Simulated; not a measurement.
Reactions of CH6BSb (`C[BH][SbH2]`).

Calculated with an electronic-structure code (gas phase, PBE0-D4/def2-TZVP geometries, no zero-point term in ΔE). CBS: MP2 limit from def2 TZ/QZ plus the TZ coupled-cluster correction, frozen cores. This one scheme is used for every species, atoms too. DFT in def2-TZVPP. Open shells (•) are unrestricted, without spin–orbit coupling. Spin–orbit coupling would lower the free atoms: a little for B, C. Elements past krypton have def2 core potentials. For Ga, I, Sb outer-core shells are correlated without core-valence functions, so the limit isn't a true one: a few kJ/mol of doubt a bond, and 10 to 20 or more in all where bonds break to atoms. Scalar relativity is left out up to krypton. One conformer a species, not always the lowest.

| reaction | CCSD(T)/CBS(def2) (eV) |
| --- | --- |
| `C[BH][SbH2]` + HI → `[SbH2][I]` + `BC` | -0.79 |
| `C[BH][SbH2]` + `N[SiH]1C=N1` → `CB[Si]1(N)C=N1` + `[SbH3]` | ? |
| `C[BH][SbH2]` + `BSC=C` → `BS/C=C/BC` + `[SbH3]` | -0.18 |
| `C[BH][SbH2]` + HCl → `Cl[BH][SbH2]` + CH₄ | -0.94 |
| `C[BH][SbH2]` → B• + C• + 6 H• + Sb• | ? |
| `C[BH][SbH2]` + `[OH][GaH2]` → `[GaH2][O][SbH2]` + `BC` | 0.13 |
| `C[BH][SbH2]` + `N[SiH3]` → `[SiH3][NH][SbH2]` + `BC` | ? |
| `C[BH][SbH2]` + NH₃ → `N[BH][SbH2]` + CH₄ | -1.43 |
| `C[BH][SbH2]` + H₂O → `O[BH][SbH2]` + CH₄ | -1.35 |
| `C[BH][SbH2]` + `C=COCO` → `O[BH][SbH2]` + `C=COCC` | -1.65 |

Task: Fill in the missing values. (Estimate.)

Result: the program gave: `C[BH][SbH2]` + `N[SiH]1C=N1` → `CB[Si]1(N)C=N1` + `[SbH3]`: +0.23 eV; `C[BH][SbH2]` → B• + C• + 6 H• + Sb•: +29.29 eV; `C[BH][SbH2]` + `N[SiH3]` → `[SiH3][NH][SbH2]` + `BC`: +0.25 eV.

Largest T1 diagnostic: 0.018, for `CB[Si]1(N)C=N1`.

Wall times of runs on species here (2 to 14 atoms): PBE0-D4/def2-TZVPP single point (22 runs), 0.2 to 4.1 s each; PBE0-D4/def2-TZVP relaxation (22 runs), 0.65 s to 2 min each; CCSD(T)/def2-TZVPP single point (22 runs), 0.25 s to 14 min each; PBE0-D4/def2-TZVP vibrational analysis (19 runs), 0.8 s to 2.7 min each. They ran on 2 to 4 threads of various AMD EPYC, Arm Neoverse and Intel Xeon processors (where recorded). Some hosts were shared, and the program was a development build.
